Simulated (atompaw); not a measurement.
Plane-wave convergence, PAW (atompaw) potential for lithium (Li)

Li (Z = 3), PAW, made with atompaw 4.2.0.5 (PBE, scalar-relativistic). Core none, reference 1s2 2s1 2p0. Waves: 1s (bound): rc 0.50 bohr; 2s (bound): rc 1.05 bohr; 2p (bound, empty): rc 3.00 bohr; 2p channel at 1.2 Ry: rc 3.00 bohr; 3d channel at 0.3 Ry: rc 3.00 bohr. Local part: bessel scheme, radius 2.80 bohr. Core correction: none. Augmentation charge: besselshape compensation charge, radius 2.80 bohr; PAW radius 3.00 bohr; waves and projectors: modrrkj vanderbiltortho.

The pseudo-atom Hamiltonian at the reference potential is diagonalised in spherical Bessel functions j_l(qr) that vanish at 20 bohr, with q² up to the cutoff. All-electron valence levels (Ry): 1s -3.8112, 2s -0.2112, 2p -0.0801.

Q: How do the lowest levels (Ry) of each channel move with the cutoff, and are there ghosts?

A:

```tsv
cutoff (Ry)	s #1	s #2	s #3	p #1	p #2	d #1	f #1	Σ f·Δε (mRy)
8	-1.4081	-0.1469	0.0188	-0.0800	0.0384	0.0439	0.0982	4870.5
21	-2.7710	-0.2061	0.0061	-0.0801	0.0384	0.0439	0.0982	2085.6
45	-3.4670	-0.2112	0.0052	-0.0801	0.0384	0.0439	0.0982	688.6
70	-3.7043	-0.2112	0.0052	-0.0801	0.0384	0.0439	0.0982	213.9
120	-3.8016	-0.2112	0.0051	-0.0801	0.0384	0.0439	0.0982	19.3
230	-3.8108	-0.2112	0.0051	-0.0801	0.0384	0.0439	0.0982	0.8
400	-3.8112	-0.2112	0.0051	-0.0801	0.0384	0.0439	0.0982	0.0
```

Result: no extra level below or beside the all-electron valence levels (s, p, d, f tested); 10 mRy is reached at 140 Ry and 1 mRy at 180 Ry.

The atompaw run behind this took 0.43 s of wall time on one thread (processor not recorded).
